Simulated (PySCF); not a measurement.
Compound: C7H7NS.
Cartesian coordinates in Å at the GFN2-xTB level; atoms count from 1:
```
atom  x, y, z in Å
C1     2.739    0.072    0.133
C2     1.275   -0.028   -0.112
C3     0.599   -0.442   -1.235
C4    -0.771   -0.342   -0.928
S5    -2.325   -0.613   -1.631
C6    -3.091   -0.086   -0.163
C7    -2.223    0.279    0.816
C8    -0.890    0.132    0.379
N9     0.372    0.318    0.861
H10    3.280   -0.245   -0.753
H11    3.025    1.098    0.366
H12    3.038   -0.561    0.969
H13    1.035   -0.772   -2.156
H14   -4.162   -0.083   -0.123
H15   -2.524    0.631    1.786
H16    0.614    0.650    1.779
```

The closed-shell SCF was solved with PySCF and density fitting under several settings on one GFN2-xTB geometry (grid level 2 and gas phase unless stated).

| settings | basis functions | SCF cycles | E (Eh) | HOMO (eV) | LUMO (eV) | dipole (D) |
| --- | --- | --- | --- | --- | --- | --- |
| PBE0/pcSseg-1, energy threshold 1e-08 Eh, start guess vsap | 195 | 14 | -723.3122 | -5.59 | -0.03 | 2.95 |
| wB97X-D/def2-SVPD, IEF-PCM dimethylsulfoxide, start guess atom | 243 | 12 | -723.4435 | -7.41 | 1.48 | 4.31 |

Task: Estimate the row for these settings: B97-D/def2-SVP, energy threshold 1e-08 Eh.

Result: 
```tsv
settings	basis functions	SCF cycles	E (Eh)	HOMO (eV)	LUMO (eV)	dipole (D)
B97-D/def2-SVP, energy threshold 1e-08 Eh	165	11	-723.2855	-4.44	-0.60	2.85
```

Task: Over all rows, what range does the HOMO–LUMO gap span?

Result: From 3.84 eV (B97-D/def2-SVP, energy threshold 1e-08 Eh) to 8.89 eV (wB97X-D/def2-SVPD, IEF-PCM dimethylsulfoxide, start guess atom). The functional of the narrowest has no exact exchange, that of the widest range-separated exact exchange.

Task: And the dipole moment?

Result: From 2.85 D (B97-D/def2-SVP, energy threshold 1e-08 Eh) to 4.31 D (wB97X-D/def2-SVPD, IEF-PCM dimethylsulfoxide, start guess atom); the largest is 1.51 times the smallest, and the median is 2.95 D.

Whole jobs, the steps after the SCF included, on Arm Neoverse V1, one thread, no GPU, shared host:

```tsv
settings	work after the SCF	wall time	peak memory
PBE0/pcSseg-1, energy threshold 1e-08 Eh, start guess vsap	shieldings, ring-centre shieldings, density and orbital grids written	44 s	0.85 GiB
wB97X-D/def2-SVPD, IEF-PCM dimethylsulfoxide, start guess atom	25 singlets by full TDDFT, 5 Tamm–Dancoff triplets, polarisability	1.7 min	1.2 GiB
B97-D/def2-SVP, energy threshold 1e-08 Eh	shieldings, ring-centre shieldings, charges and field gradients	32 s	0.85 GiB
```

B97-D and wB97X-D ran without the empirical dispersion term, which would shift the total energy alone. Geometry: GFN2-xTB; no vibrations or thermal averaging.
